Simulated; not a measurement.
CH5NSi, SMILES `N[C][SiH3]` (charge 0, multiplicity 3).

Cartesian coordinates (Å):
```xyz
8

N      1.6985     0.3464     0.3217
C      0.3672     0.4731     0.5228
Si    -1.2304    -0.1395    -0.1068
H      2.1570    -0.5056     0.6164
H      2.1076     0.7574    -0.5070
H     -2.3199     0.4903     0.6788
H     -1.4288     0.2019    -1.5487
H     -1.3512    -1.6241     0.0227
```
Charge 0, spin multiplicity 3.

### Question
Give the CASSCF energy and the corrected energy for frozen-core SC-NEVPT2@CASSCF(2e,2o)/cc-pVTZ // PBE0-D3(BJ)/def2-TZVP.

### Answer

```json
{
  "CASSCF energy": "-384.1069 Ha",
  "corrected_energy": "-384.5655 Ha"
}
```
